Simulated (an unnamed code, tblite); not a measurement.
Cost and result up the ladder for cis-NiCl2(SeMe2)2 (C₄H₁₂Cl₂NiSe₂) (21 atoms). Total charge 0; singlet. Geometry: PBE-D4/def2-SVP.

Cartesian coordinates in Å:
```
Ni 0.077 -0.277 0.770
Cl 1.653 -0.220 2.289
Cl -1.214 -1.380 2.155
Se -1.557 -0.365 -0.871
C -3.185 0.232 0.048
C -2.015 -2.273 -0.929
H -3.200 -0.278 1.031
H -4.060 -0.015 -0.582
H -3.099 1.327 0.175
H -2.128 -2.605 0.122
H -2.937 -2.402 -1.528
H -1.167 -2.792 -1.412
Se 1.402 0.930 -0.700
C 3.124 -0.009 -0.666
C 1.960 2.470 0.382
H 3.343 -0.234 0.396
H 3.890 0.634 -1.140
H 2.994 -0.941 -1.246
H 2.276 2.070 1.365
H 2.769 3.005 -0.150
H 1.075 3.123 0.491
```

The unnamed code on 2 threads of AMD EPYC 7R13 on a shared host and a share (18 GiB) of an NVIDIA H100 80GB HBM3; xTB runs through tblite. Times are rough, summed over both states, and most runs start from the orbitals of an earlier one. No level here is sound enough to serve as a yardstick. The other state is a triplet at its own geometry.

The xTB rows come from tblite. Correlated methods freeze 37 core orbitals; core or outer-core shells of Ni, Se are correlated, in sets that lack core-valence functions. Single mean-field runs in def2-TZVP are fitted with def2-universal-jkfit. The name describes the singlet; other states may take another shape.

Run but left out: HF/STO-3G, BHLYP-D4/def2-TZVP, B2PLYP/def2-TZVP (singlet: restricted singlet, unstable in another Hartree–Fock run and untested here); HF/def2-TZVP, MP2/def2-TZVP (singlet: restricted singlet, unstable towards broken spin symmetry).

Correlated methods converge slowly with the basis.

xTB has no spin-polarisation term.

```csv
level,functions,triplet − singlet (eV),remarks
GFN2-xTB,73,0.64,–
GFN1-xTB,85,0.64,–
LDA (SPW92)/def2-TZVP,411,0.37,restricted SCF unstable in HF (singlet)
r2SCAN-D4/def2-TZVP (with forces),411,-0.59,restricted SCF unstable in HF (singlet)
PBE0-D4/def2-TZVP,411,-0.82,restricted SCF unstable in HF (singlet)
RPA@PBE/def2-TZVP,411,-0.53,restricted SCF unstable in HF (singlet)
PBE-D4/def2-TZVP (with forces),411,-0.07,restricted SCF unstable in HF (singlet)
```

(1) Estimate how long each takes.

Results:

(1) PBE0-D4/def2-TZVP 5.7 s; PBE-D4/def2-TZVP (with forces) 6 s; LDA (SPW92)/def2-TZVP 6.2 s; r2SCAN-D4/def2-TZVP (with forces) 7.7 s; RPA@PBE/def2-TZVP 11 s. On shared hardware such times vary by a factor of up to 3.
